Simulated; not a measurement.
The numbers below are computed, except where a source is named.
U15+, 77 electrons, occupied as [Xe] 4f14 5d9 (the NIST ground configuration).

Level of theory: scalar-relativistic Kohn-Sham, PBEsol, spin-polarised, spherical densities, finite nucleus; open shells are filled with parallel spins first (spin-orbit coupling, left out, can overturn this in heavy ions); Fermi nuclear charge, rms radius 5.8571 fm (a radial shooting solver on a logarithmic mesh with Libxc functionals).

Energy parts (eV):
| part | energy |
|---|---|
| total | -758960.80 |
| kinetic | 891452.43 |
| electron-nucleus | -1900074.38 |
| Hartree | 262053.16 |
| exchange-correlation | -12392.00 |

Orbitals (lengths in bohr, moments of r in powers of bohr; r(max) is where P^2 peaks):
orbital,occ.,eigenvalue (eV),r(max),<r^4>
1s up,1,-116147.0,0.008134,1.962e-07
1s down,1,-116147.0,0.008134,1.962e-07
2s up,1,-21933.79,0.04833,0.00002687
2s down,1,-21933.56,0.04833,0.00002687
2p up,3,-18284.16,0.04127,0.00002442
2p down,3,-18283.97,0.04127,0.00002442
3s up,1,-5733.511,0.1368,0.0009474
3s down,1,-5733.402,0.1368,0.0009473
3p up,3,-4719.613,0.1395,0.001128
3p down,3,-4719.495,0.1395,0.001128
3d up,5,-3836.220,0.1140,0.0008705
3d down,5,-3836.043,0.1140,0.0008705
4s up,1,-1652.568,0.3044,0.01909
4s down,1,-1652.356,0.3044,0.01909
4p up,3,-1320.667,0.3252,0.02644
4p down,3,-1320.465,0.3252,0.02643
4d up,5,-985.6781,0.3282,0.03310
4d down,5,-985.4408,0.3282,0.03307
4f up,7,-630.8500,0.2847,0.03757
4f down,7,-630.5931,0.2847,0.03749
5s up,1,-560.5219,0.6299,0.3250
5s down,1,-559.5552,0.6296,0.3244
5p up,3,-455.0744,0.6968,0.5056
5p down,3,-453.9822,0.6964,0.5053
5d up,5,-341.6547,0.7773,0.8664
5d down,4,-340.5224,0.7770,0.8682
6s up,0,-261.3648,1.225,3.942
6s down,0,-260.6705,1.226,3.963
6p up,0,-223.6020,1.371,6.086
6p down,0,-223.0522,1.373,6.121

The highest occupied level is 5d down at -340.52 eV. The density falls to 0.001 e/bohr^3 at r = 1.97 bohr. Summed over all electrons, <r^2> = 16.59 bohr^2, which gives a Langevin (diamagnetic) susceptibility term of -13.1 x 10^-6 cm^3/mol. Spin moment in Bohr magnetons: 1.

Time and hardware: the run behind this took 0.3 s on one thread (processor not recorded).
